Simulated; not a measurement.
Reactions of AlBGeH6 (`[AlH2][BH][GeH3]`).

Computed with an electronic-structure code on PBE0-D4/def2-TZVP structures; ΔE is electronic, products minus reactants. CCSD(T)/CBS adds triple-zeta CCSD(T) − MP2 to the extrapolated MP2 energy (def2 sets, frozen cores). This one scheme is used for every species. Functionals use def2-TZVPP. B3LYP here is the variant with VWN-RPA as its local correlation; programs differ in this. For Ge outer-core shells are correlated without core-valence functions, which leaves a few kJ/mol of doubt a bond. Scalar relativity is left out up to krypton. One conformer a species, not always the lowest.

```csv
reaction,B3LYP-D4 (kJ/mol),CCSD(T)/CBS(def2) (kJ/mol)
`[AlH2][BH][GeH3]` + `C=N` → `C=[N][GeH3]` + `[BH2][AlH2]`,5,10
`[AlH2][BH][GeH3]` + `O[SiH3]` → `O[SiH2][BH][GeH3]` + `[AlH3]`,-3,0
`[AlH2][BH][GeH3]` + `F[SiH]1CN1` → `F[SiH]1C[N]1[GeH3]` + `[BH2][AlH2]`,-21,-19
`[AlH2][BH][GeH3]` + `[AlH2][SiH3]` → `[AlH2][SiH2][GeH3]` + `[BH2][AlH2]`,-23,-21
`[AlH2][BH][GeH3]` + `[SiH3][SiH3]` → `[SiH3][SiH2][BH][GeH3]` + `[AlH3]`,-15,-13
`[AlH2][BH][GeH3]` + CH₃NH₂ → `CN[BH][AlH2]` + GeH₄,-157,-150
`[AlH2][BH][GeH3]` + CH₃OH → `C[O][GeH3]` + `[BH2][AlH2]`,-19,-14
`[AlH2][BH][GeH3]` + `[F][GeH3]` → `[F][GeH2][GeH3]` + `[BH2][AlH2]`,-27,-22
```

Largest T1 diagnostic: 0.014, for `[SiH3][SiH2][BH][GeH3]`.

Wall times of runs on species here (4 to 13 atoms): PBE0-D4/def2-TZVPP single point (20 runs), 0.35 to 5.5 s each; PBE0-D4/def2-TZVP vibrational analysis (18 runs), 6 s to 3.1 min each. They ran on 2 to 4 threads of various AMD EPYC, Arm Neoverse and Intel Xeon processors (where recorded). Some hosts were shared, and the program was a development build.
